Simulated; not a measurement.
The numbers below are computed, except where a source is named.
Species: Ru3+. Configuration: [Kr] 4d5 (the NIST ground configuration). Code: a radial shooting solver on a logarithmic mesh with Libxc functionals. Model: Dirac Kohn-Sham, Wu-Cohen GGA, spin-unpolarised, spherical densities, finite nucleus; open shells fill j = l - 1/2 first; Fermi nuclear charge, rms radius 4.4809 fm.

Normalised radial functions P(r) = r R(r) (large component), r in bohr:

r          3d3/2    4p1/2    4d3/2
0.003309  0.0001   0.0073   0.0000
0.004309  0.0002   0.0110   0.0001
0.00561   0.0005   0.0167   0.0002
0.007306  0.0009   0.0254   0.0003
0.009589  0.0020   0.0390   0.0007
0.01249   0.0040   0.0589   0.0013
0.01626   0.0081   0.0877   0.0027
0.02117   0.0163   0.1282   0.0055
0.02757   0.0321   0.1817   0.0108
0.03618   0.0634   0.2489   0.0212
0.04712   0.1190   0.3170   0.0398
0.06135   0.2151   0.3688   0.0717
0.07989   0.3703   0.3719   0.1229
0.1049    0.6083   0.2827   0.1998
0.1365    0.9118   0.0807   0.2944
0.1778    1.2464  -0.2102   0.3888
0.2315    1.5251  -0.4862   0.4430
0.3015    1.6357  -0.5825   0.4030
0.3957    1.4927  -0.3543   0.2182
0.5152    1.1330   0.1580  -0.0951
0.6709    0.6899   0.7303  -0.4655
0.8736    0.3222   1.0676  -0.7703
1.138     0.1084   1.0193  -0.8966
1.493     0.0230   0.6858  -0.8117
1.944     0.0030   0.3342  -0.5885
2.532     0.0002   0.1116  -0.3339
3.297     0.0000   0.0237  -0.1427
4.293     0.0000   0.0028  -0.0417

3d3/2: eigenvalue -310.92 eV, 0 radial nodes, <r> = 0.382 bohr, 90 % of the charge inside 0.609 bohr. 4p1/2: eigenvalue -82.965 eV, 2 radial nodes at r = 0.148, 0.479 bohr, <r> = 1.09 bohr, 90 % of the charge inside 1.61 bohr. 4d3/2: eigenvalue -37.503 eV, 1 radial node at r = 0.480 bohr, <r> = 1.43 bohr, 90 % of the charge inside 2.21 bohr.

Time and hardware: the calculation behind this took 0.1 s of wall time on one thread (processor not recorded).
